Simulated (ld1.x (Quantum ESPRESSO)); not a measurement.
# Building the PAW potential for bromine (BLYP, scalar-relativistic).

bromine, PAW, made with ld1.x (Quantum ESPRESSO) 7.5 (BLYP, scalar-relativistic). Core [Ar], reference 3d10 4s2 4p5. Waves: 4s (bound): rcut 0.95, rcutus 1.20 bohr; 4s channel at 1.25 Ry: rcut 0.95, rcutus 1.20 bohr; 4p (bound): rcut 1.20, rcutus 1.30 bohr; 4p channel at 3.5 Ry: rcut 1.20, rcutus 1.30 bohr; 3d (bound): rcut 0.45, rcutus 0.60 bohr; 3d channel at -2.75 Ry: rcut 0.45, rcutus 0.60 bohr. Local part: all-electron potential smoothed inside 0.55 bohr (lloc = -1). Core correction: a·sin(br)/r model core, default radius (ld1.x builds one for every PAW set, though the input has nlcc=.false.). Augmentation charge: PSQ, radius 0.45 bohr.

All-electron outer shells of the reference configuration (BLYP, scalar-relativistic, ld1.x):

```
shell  level (eV)  outermost node (bohr)  outermost maximum (bohr)
   3s     -237.72                   0.23                      0.48
   3p     -173.25                   0.21                      0.48
   3d      -66.60                      –                      0.43
   4s      -20.03                   0.67                      1.41
   4p       -7.71                   0.70                      1.66
```

Q: Does the generator finish with these settings?

A: No. ld1.x (Quantum ESPRESSO) 7.5 stopped with "new_paw_hamiltonian: negative rho": the spherical valence density built from the smooth waves and the augmentation charge turned negative at some radius.

Timing: the calculation behind this lasted 0.15 s of wall time on one thread (processor not recorded).
